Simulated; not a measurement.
Computed with an electronic-structure code on PBE0-D4/def2-TZVP structures; ΔE is electronic, products minus reactants. CCSD(T)/CBS adds triple-zeta CCSD(T) − MP2 to the extrapolated MP2 energy (def2 sets, frozen cores). Functionals use def2-TZVPP. B3LYP here is the variant with VWN-RPA as its local correlation; programs differ in this. One conformer a species, not always the lowest.

Consider the redistribution: `OB([SiH3])CF` + `CO[SiH](C)Cl` → `CO[SiH](C)[SiH3]` + `OB(Cl)CF`.

```csv
level,ΔE (kJ/mol),difference from CCSD(T)/CBS
r2SCAN-D4,18.8,-4.6
PBE0-D4,16.0,-7.4
B3LYP-D4,20.8,-2.6
ωB97X-V,22.2,-1.2
ωB97M-V,25.0,1.6
B2PLYP,21.5,-1.9
PBE,13.9,-9.5
r2SCAN,18.9,-4.5
PBE0,16.0,-7.4
B3LYP,20.5,-2.9
MP2/def2-TZVPP,21.0,-2.4
HF/def2-QZVPP,27.0,3.6
MP2/def2-QZVPP,23.5,0.1
SCS-MP2/def2-QZVPP,24.7,1.3
MP2/CBS(def2),25.0,1.6
CCSD/CBS(def2),24.6,1.2
CCSD(T)/CBS,23.4,0
```

Largest T1 diagnostic among the species: 0.013.

In def2-TZVPP, CCSD(T) changes the Hartree–Fock value by −7.0 kJ/mol (the triples alone add −1.2 kJ/mol) and MP2 changes it by −5.4 kJ/mol.

CCSD(T)/CBS has its own doubt, a few kJ/mol and more with outer-core shells, so smaller differences from it don't rank the levels.

Wall-clock times of runs on species here: PBE0-D4/def2-TZVP vibrational analysis (2 runs), 77 s to 2 min each. They ran on 2 to 4 threads of Arm Neoverse V2 (where recorded). Some shared hosts; development build.
